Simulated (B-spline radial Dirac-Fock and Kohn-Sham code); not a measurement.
Scattering functions of Ba⁵⁵⁺

System: Ba⁵⁵⁺, 1s1.

The computed values come from a radial atomic solver: Dirac-Fock orbitals of the configuration average with a finite nucleus. f₀ is the Fourier transform of the spherical electron density, S the Waller-Hartree incoherent function, and s = sin θ/λ.

```csv
s (Å⁻¹),f₀,S
0,1.000,0.000
0.09,1.000,0.000
0.11,1.000,0.000
0.13,1.000,0.000
0.17,1.000,0.000
0.21,1.000,0.001
0.25,1.000,0.001
0.31,0.999,0.001
0.39,0.999,0.002
0.48,0.999,0.003
0.59,0.998,0.004
0.73,0.997,0.007
0.91,0.995,0.010
1.12,0.992,0.016
1.39,0.988,0.024
1.72,0.981,0.037
2.12,0.972,0.055
2.62,0.958,0.083
3.24,0.937,0.123
4,0.906,0.179
4.95,0.861,0.258
6.12,0.800,0.360
7.56,0.719,0.484
```

f₀ starts at the number of electrons, 1. The sum of ⟨r²⟩ over the electrons is 0.0008618 bohr².
